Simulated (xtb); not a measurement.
xtb input (GFN-FF):

```bash
xtb mol.xyz --gfnff --opt tight --chrg 0 --uhf 1
```
mol.xyz:
```
2

Cd    -0.00000000    -0.00000000    -0.03670422
H      0.00000000     0.00000000     1.76180242
```

Output:

```
           -------------------------------------------------
          |                Calculation Setup                |
           -------------------------------------------------

          ==================== Thresholds ====================
          CN  :   150.00000
          rep :   500.00000
          disp:  2500.00000
          HB1 :   250.00000
          HB2 :   450.00000

          Pauling EN used:
          Z : 1  EN :  2.20
          Z :48  EN :  1.69
          electric field strengths (au): 0.000

           -------------------------------------------------
          |           Force Field Initialization            |
           -------------------------------------------------

          distances ...
          ----------------------------------------
          generating topology and atomic info file ...
          pair mat ...
          computing topology distances matrix with Floyd-Warshall algo ...
          making topology EEQ charges ...
          #fragments for EEQ constrain: 1
          ----------------------------------------
          generating topology and atomic info file ...
          pair mat ...
          computing topology distances matrix with Floyd-Warshall algo ...
          making topology EEQ charges ...
          #fragments for EEQ constrain: 1
          rings ...
          # BATM   0
          # H in HB   1

  atom   neighbors  erfCN metchar sp-hybrid imet pi  qest     coordinates
    1  Cd      1    0.90   0.31         2    2    0   0.089   -0.000000   -0.000000   -0.069361
    2  H       1    0.90   0.03         0    0    0  -0.089    0.000000    0.000000    3.329324

          #atoms :   2
          #bonds :   1
          #angl  :   0
          #tors  :   0
          #nmol  :   1
          #optfrag :   1
           -------------------------------------------------
          |                   G F N - F F                   |
          |          A general generic force-field          |
          |                  Version 1.0.3                  |
           -------------------------------------------------
          Number of HB bonds (bound hydrogen)     0
          Number of HB bonds (unbound hydrogen)   0
          Number of XB bonds                      0

 E+G (total)                   0 d,  0 h,  0 min,  0.000 sec
 distance/D3 list               ...        0 min,  0.000 sec (  0.932%)
 non bonded repulsion           ...        0 min,  0.000 sec ( 11.397%)
 dCN                            ...        0 min,  0.000 sec (  2.516%)
 EEQ energy and q               ...        0 min,  0.000 sec ( 22.010%)
 D3                             ...        0 min,  0.000 sec ( 21.516%)
 EEQ gradient                   ...        0 min,  0.000 sec ( 11.205%)
 bonds                          ...        0 min,  0.000 sec (  4.819%)
 bend and torsion               ...        0 min,  0.000 sec (  0.707%)
 bonded ATM                     ...        0 min,  0.000 sec (  0.345%)
 HB/XB (incl list setup)        ...        0 min,  0.000 sec (  9.330%)

         :::::::::::::::::::::::::::::::::::::::::::::::::::::
         ::                     SUMMARY                     ::
         :::::::::::::::::::::::::::::::::::::::::::::::::::::
         :: total energy              -0.050342760606 Eh    ::
         :: gradient norm              0.013915418046 Eh/a0 ::
         ::.................................................::
         :: bond energy               -0.049589745542 Eh    ::
         :: angle energy               0.000000000000 Eh    ::
         :: torsion energy             0.000000000000 Eh    ::
         :: repulsion energy           0.000064011543 Eh    ::
         :: electrostat energy        -0.000546120429 Eh    ::
         :: dispersion energy         -0.000270906179 Eh    ::
         :: HB energy                  0.000000000000 Eh    ::
         :: XB energy                  0.000000000000 Eh    ::
         :: bonded atm energy          0.000000000000 Eh    ::
         :: external energy            0.000000000000 Eh    ::
         :: add. restraining           0.000000000000 Eh    ::
         :: total charge               0.000000000000 e     ::
         :::::::::::::::::::::::::::::::::::::::::::::::::::::

      -----------------------------------------------------------
     |                   =====================                   |
     |                        A N C O P T                        |
     |                   =====================                   |
     |               Approximate Normal Coordinate               |
     |                Rational Function Optimizer                |
      -----------------------------------------------------------
      -----------------------------------------------------------
     |                   =====================                   |
     |                        A N C O P T                        |
     |                   =====================                   |
     |               Approximate Normal Coordinate               |
     |                Rational Function Optimizer                |
      -----------------------------------------------------------

          ...................................................
          :                      SETUP                      :
          :.................................................:
          :   optimization level             tight          :
          :   max. optcycles                   200          :
          :   ANC micro-cycles                  20          :
          :   degrees of freedom                 1          :
          :.................................................:
          :   RF solver                   davidson          :
          :   write xtbopt.log                true          :
          :   linear (good luck)              true          :
          :   energy convergence         0.1000000E-05 Eh   :
          :   grad. convergence          0.8000000E-03 Eh/α :
          :   maxmium RF displ.          1.0000000          :
          :   Hlow (freq-cutoff)         0.1000000E-01      :
          :   Hmax (freq-cutoff)         5.0000000          :
          :   S6 in model hess.         20.0000000          :
          ...................................................

generating ANC from exact Hessian ...
Using GFN-FF Lindh-Hessian
 Shifting diagonal of input Hessian by    0.0000000000000000
 Lowest  eigenvalues of input Hessian
    0.000000    0.000000    0.000000    0.000000    0.000000    0.117716
 Highest eigenvalues
    0.000000    0.000000    0.000000    0.000000    0.000000    0.117716

........................................................................
.............................. CYCLE    1 ..............................
........................................................................
     iter. time                 ...        0 min,  0.000 sec
 * total energy  :    -0.0503428 Eh     change        0.0000000E+00 Eh
   gradient norm :     0.0139154 Eh/α   predicted     0.0000000E+00 (   0.00%)
   displ. norm   :     0.1166045 α      lambda       -0.1622604E-02
   maximum displ.:     0.1166045 α      in ANC's #1, #1, #1, ...

........................................................................
.............................. CYCLE    2 ..............................
........................................................................
     iter. time                 ...        0 min,  0.000 sec
 * total energy  :    -0.0511948 Eh     change       -0.8520865E-03 Eh
   gradient norm :     0.0007948 Eh/α   predicted    -0.8223309E-03 (  -3.49%)
   displ. norm   :     0.0105953 α      lambda       -0.5615055E-05
   maximum displ.:     0.0105953 α      in ANC's #1, #1, #1, ...

........................................................................
.............................. CYCLE    3 ..............................
........................................................................
     iter. time                 ...        0 min,  0.000 sec
 * total energy  :    -0.0511971 Eh     change       -0.2233950E-05 Eh
   gradient norm :     0.0003727 Eh/α   predicted    -0.2807316E-05 (  25.67%)
   displ. norm   :     0.0033822 α      lambda       -0.8404157E-06
   maximum displ.:     0.0033822 α      in ANC's #1, #1, #1, ...

........................................................................
.............................. CYCLE    4 ..............................
........................................................................
     iter. time                 ...        0 min,  0.000 sec
 * total energy  :    -0.0511977 Eh     change       -0.6308516E-06 Eh
   gradient norm :     0.0000003 Eh/α   predicted    -0.4201999E-06 ( -33.39%)
   displ. norm   :     0.0000026 α      lambda        0.3817593E-09
   maximum displ.:     0.0000026 α      in ANC's #1, #1, #1, ...

   *** GEOMETRY OPTIMIZATION CONVERGED AFTER 4 ITERATIONS ***

------------------------------------------------------------------------
 total energy gain   :        -0.0008550 Eh       -0.5365 kcal/mol
 total RMSD          :         0.0875522 a0        0.0463 Å
 total power (kW/mol):        -0.5611686 (step)-2183.0747 (real)
------------------------------------------------------------------------

 ANCopt (total)                0 d,  0 h,  0 min,  0.001 sec
 optimizer setup                ...        0 min,  0.000 sec ( 11.159%)
 model hessian                  ...        0 min,  0.000 sec (  3.533%)
 ANC generation                 ...        0 min,  0.000 sec ( 15.245%)
 coordinate transformation      ...        0 min,  0.000 sec (  2.899%)
 single point calculation       ...        0 min,  0.000 sec ( 19.477%)
 optimization log               ...        0 min,  0.000 sec ( 12.408%)
 hessian update                 ...        0 min,  0.000 sec (  1.981%)
 rational function              ...        0 min,  0.000 sec ( 15.960%)

================
 final structure:
================
2
 xtb: 6.7.1 (edcfbbe)
Cd           0.00000000000000        0.00000000000000        0.00962639594954
H            0.00000000000000        0.00000000000000        1.71547180405046
Note: The following floating-point exceptions are signalling: IEEE_UNDERFLOW_FLAG IEEE_DENORMAL
normal termination of xtb

 Bond Distances (Angstroems)
 ---------------------------
Cd1-H2=1.7058        H2-Cd1=1.7058
 Cd H  Rav=1.7058 sigma=0.0000  Rmin=1.7058  Rmax=1.7058     1

 selected bond angles (degree)
 --------------------

 selected dihedral angles (degree)
 ---------------------------------

           -------------------------------------------------
          |                Final Singlepoint                |
           -------------------------------------------------
         :::::::::::::::::::::::::::::::::::::::::::::::::::::
         ::                     SUMMARY                     ::
         :::::::::::::::::::::::::::::::::::::::::::::::::::::
         :: total energy              -0.051197711952 Eh    ::
         :: gradient norm              0.000000286101 Eh/a0 ::
         ::.................................................::
         :: bond energy               -0.050521338580 Eh    ::
         :: angle energy               0.000000000000 Eh    ::
         :: torsion energy             0.000000000000 Eh    ::
         :: repulsion energy           0.000162033555 Eh    ::
         :: electrostat energy        -0.000579585999 Eh    ::
         :: dispersion energy         -0.000258820928 Eh    ::
         :: HB energy                  0.000000000000 Eh    ::
         :: XB energy                  0.000000000000 Eh    ::
         :: bonded atm energy          0.000000000000 Eh    ::
         :: external energy            0.000000000000 Eh    ::
         :: add. restraining           0.000000000000 Eh    ::
         :: total charge              -0.000000000000 e     ::
         :::::::::::::::::::::::::::::::::::::::::::::::::::::

           -------------------------------------------------
          |                Property Printout                |
           -------------------------------------------------

molecular dipole:
                 x           y           z       tot (Debye)
 q only:        0.000      -0.000      -0.097       0.245
           -------------------------------------------------
          |                Geometry Summary                 |
           -------------------------------------------------

      molecular mass/u    :      113.4194986
   center of mass at/Å    :        0.0000000       0.0000000       0.0247860
  moments of inertia/u·Å² :        0.1345405E-49   0.2906951E+01   0.2906951E+01
rotational constants/cm⁻¹ :        0.1252979E+52   0.5799077E+01   0.5799077E+01

 * 1 selected distances

     #   Z          #   Z                                           value/Å
     0   0          0   0                                         0.0000000 (max)

 * 0 distinct bonds (by element types)

   Z      Z             #   av. dist./Å        max./Å        min./Å

optimized geometry written to: xtbopt.xyz

           -------------------------------------------------
          | TOTAL ENERGY               -0.051197711952 Eh   |
          | GRADIENT NORM               0.000000286101 Eh/α |
           -------------------------------------------------
########################################################################
[WARNING] Runtime exception occurred
-1- gfnff_setup: Could not read topology file.
########################################################################

------------------------------------------------------------------------
------------------------------------------------------------------------
 total:
 SCF:
 ANC optimizer:
```
